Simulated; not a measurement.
Kinetic energies: the exact non-interacting value of the Kohn-Sham orbitals and orbital-free approximations, as 100 (|E| - |E exact|)/|E exact|, negative where the magnitude is too small. Species: Cn [Rn] 5f14 6d10 7s2; Rg [Rn] 5f14 6d10 7s1; He [He]; Ta63+ [Ne]; No [Rn] 5f14 7s2. Method: non-relativistic Kohn-Sham, PBE, spin-polarised, spherical densities, point nucleus; computed with a radial shooting solver on a logarithmic mesh with Libxc functionals. Every spin shell is full or empty, so the densities are truly spherical. Functionals are evaluated on that one density, not self-consistently.

| functional | Cn | Rg | He | Ta63+ | No |
|---|---|---|---|---|---|
| exact (hartree) | 40936.4 | 40074.9 | 2.85595 | 10032.0 | 32788.6 |
| Thomas-Fermi | -4.13 | -4.14 | -11.25 | -5.88 | -4.26 |
| von Weizsacker | -68.40 | -68.31 | 0.00 | -44.94 | -67.39 |
| TF + vW/5 | +2.19 | +2.20 | +8.75 | +5.14 | +2.27 |
| LC94 | +0.04 | +0.04 | -0.44 | +0.88 | +0.04 |
| revAPBEK | +0.17 | +0.17 | +0.38 | +1.24 | +0.18 |
| Perdew 92 | -0.61 | -0.61 | -0.11 | +0.25 | -0.63 |
| Thakkar | -0.86 | -0.86 | -0.13 | +0.50 | -0.84 |
| PG1 | +10.90 | +10.94 | +51.16 | +23.23 | +11.30 |
| DePristo-Kress | -0.20 | -0.20 | -0.41 | +0.91 | -0.19 |

Time and hardware: 5 timed runs behind this took 0.08 to 0.4 s of wall time each (median 0.39 s), on one thread (processor not recorded).
